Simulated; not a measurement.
Results of a calculation; reference values are marked as such.
Mg+, configuration [He] 2s2 2p5 3s1 3d1 (not the ground configuration).

Code: a radial shooting solver on a logarithmic mesh with Libxc functionals. Model: scalar-relativistic Kohn-Sham, TASK exchange with Perdew-Wang LDA correlation, spin-polarised, spherical densities, finite nucleus; open shells are filled with parallel spins first; meta-GGA in the generalised Kohn-Sham scheme; Fermi nuclear charge, rms radius 3.057 fm.

Energy parts (eV):
| part | energy |
|---|---|
| total | -5380.966 |
| kinetic | 5382.698 |
| electron-nucleus | -12636.341 |
| Hartree | 2292.227 |
| exchange-correlation | -419.550 |

Orbitals (lengths in bohr, moments of r in powers of bohr):
orbital  occ.  eigenvalue (eV)     <r^4>     <r>
1s up       1        -1308.040  0.001400  0.1310
1s down     1        -1306.075  0.001387  0.1307
2s up       1        -114.3304    0.5331  0.6696
2s down     1        -111.2124    0.5485  0.6756
2p up       3         -79.9385    0.5931  0.6383
2p down     2         -75.7208    0.6136  0.6482
3s up       1         -17.6244     79.90   2.498
3d up       1          -4.2015     756.4   4.129

The highest occupied level is 3d up at -4.202 eV. The spin density at the nucleus is 2.467 e/bohr^3 (1s -1.600, 2s 1.128, 3s 2.939). Spin moment in Bohr magnetons: 3.

Timing: the calculation behind this took 0.72 s (wall time) on one thread (processor not recorded).
